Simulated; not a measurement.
Two isomers of C3H8BN: A = `BN(C)C=C`, B = `CN1CBC1`.

Program: an electronic-structure code. Geometries: PBE0-D4/def2-TZVP. ΔE: electronic, gas phase. CBS: MP2 limit from def2 TZ/QZ plus the TZ coupled-cluster correction, frozen cores. DFT in def2-TZVPP. B3LYP here is the variant with VWN-RPA as its local correlation; programs differ in this. One conformer a species, not always the lowest.

**Question.** Which isomer does CCSD(T)/CBS put lower? Give the gap. (Best estimate.)

**Answer.** The program gave: A, by 43.1 kcal/mol.

**Question.** Give E(B) − E(A) in kcal/mol with PBE0-D4, HF/def2-TZVPP, CCSD(T)/def2-TZVPP, B3LYP-D4, CCSD(T)/def2-SVP, MP2/def2-TZVPP, PBE-D4. (Best estimate.)

**Answer.** Computed: PBE0-D4 39.0, HF/def2-TZVPP 44.6, CCSD(T)/def2-TZVPP 43.4, B3LYP-D4 45.0, CCSD(T)/def2-SVP 44.1, MP2/def2-TZVPP 42.7, PBE-D4 40.4. None reverses the order clearly.

**Question.** Does the order hold for the free energy at 298.15 K (harmonic terms from PBE0-D4)? (Estimate.)

**Answer.** Computed: Yes: G(B) − G(A) = +42.5 kcal/mol, for one conformer each.

Largest T1 diagnostic: 0.013.

At CCSD(T), def2-SVP lies +1.0 kcal/mol from the extrapolated value and def2-TZVPP +0.3 kcal/mol. From PBE to PBE0 (25 % exact exchange), in def2-TZVPP and without D4, E(B) − E(A) moves by −1.4 kcal/mol.

Wall times of runs on species here (13 atoms): PBE0-D4/def2-TZVPP single point (2 runs), 2.2 to 2.8 s each; B3LYP-D4/def2-TZVPP single point (2 runs), 4.1 to 4.6 s each; PBE0-D4/def2-TZVP relaxation (2 runs), 15 to 24 s each; PBE0-D4/def2-TZVP vibrational analysis (2 runs), 2.3 to 2.7 min each. They ran on 4 threads of Intel Xeon Platinum 8488C (where recorded). Some hosts were shared, and the program was a development build.
